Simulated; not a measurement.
Results of a calculation; reference values are marked as such.
All-electron atom: Ne3+ in [He] 2s2 2p3 (the NIST ground configuration). Level of theory: non-relativistic Kohn-Sham, exchange-only LDA, spin-polarised, spherical densities, point nucleus; open shells are filled with parallel spins first (a radial shooting solver on a logarithmic mesh with Libxc functionals).

Unscreened Slater integrals over Kohn-Sham orbitals (eV). They are taken over the spin-up orbitals.

integral    value
F0(2p,2p)  33.451
F2(2p,2p)  15.508
F0(2p,2s)  31.991
G1(2p,2s)  19.172
F0(2p,1s)  46.790
G1(2p,1s)  6.3266
F0(2s,2s)  31.034
F0(2s,1s)  43.783
G0(2s,1s)  3.6089
F0(1s,1s)  161.11

Derived for the open shells (J is the average intra-shell exchange parameter used in DFT+U). 2p: J = F2/5 = 3.102 eV.

The run behind this needed 0.12 s of wall time on one thread (processor not recorded).
